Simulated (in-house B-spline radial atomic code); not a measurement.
## Cm III (Cm2+): [Rn] 5f8

Method: Dirac-Hartree-Fock, average of configuration, Fermi nucleus of rms radius 5.81532 fm. Calculated with a radial B-spline atomic code at the basis-set limit.

Screening seen three ways: the hydrogenic charge with the same mean radius, Z_r = [3n² - l(l+1)]/(2<r>), the one with the same energy, Z_e = n√(-2ε), and Slater's rules. Values are occupation-weighted means over j. An effective charge above Z reflects the relativistic contraction of the inner shells.

```csv
shell,electrons,ε (eV),<r> (bohr),Z_r,Z_e,Slater
1s,2,-129210,0.01281,117.12,97.45,95.70
2s,2,-24738,0.05288,113.46,85.28,91.85
2p,6,-20702,0.04977,100.45,78.01,91.85
3s,2,-6428,0.1378,97.94,65.21,84.75
3p,6,-5286.4,0.1421,87.98,59.13,84.75
3d,10,-4163.2,0.1313,79.99,52.48,74.85
4s,2,-1734.9,0.2985,80.41,45.17,68.25
4p,6,-1351.5,0.3204,71.79,39.87,68.25
4d,10,-928.35,0.3342,62.84,33.04,56.85
4f,14,-515.67,0.3274,54.98,24.63,45.45
5s,2,-417.28,0.6184,60.64,27.69,38.35
5p,6,-292.26,0.6913,52.80,23.17,38.35
5d,10,-147.13,0.812,42.49,16.44,24.85
6s,2,-76.725,1.384,39.01,14.25,11.45
6p,6,-44.039,1.693,31.30,10.79,11.45
5f,8,-22.835,1.251,25.18,6.48,15.55
```

The least bound orbital is 5f7/2 at -22.26 eV, while the most diffuse is 6p3/2 (<r> = 1.775 bohr against 1.269 bohr): energy order and size order differ.

Spin-orbit splittings of the orbital energies (j = l + 1/2 above j = l - 1/2 when positive): 2p 4744 eV, 3p 1116 eV, 3d 219.2 eV, 4p 300.8 eV, 4d 54.85 eV, 4f 14.63 eV, 5p 74.22 eV, 5d 11.39 eV, 6p 12.64 eV, 5f 1.343 eV.

For the 1s electron the small component carries 14.1 % of the norm, the zero-frequency Breit interaction raises the level by 593.8 eV, self-energy by 417.3 eV, and vacuum polarisation lowers it by 111 eV.

The density falls to 0.001 bohr⁻³ at 3.638 bohr; Σ<r²> = 55.102 bohr² gives, by the non-relativistic formula and without the paramagnetism of open shells, a Langevin diamagnetic susceptibility of -43.64×10⁻⁶ cm³/mol.

A run of the calculation behind this needed 2.3 s of wall time on one thread (processor not recorded).
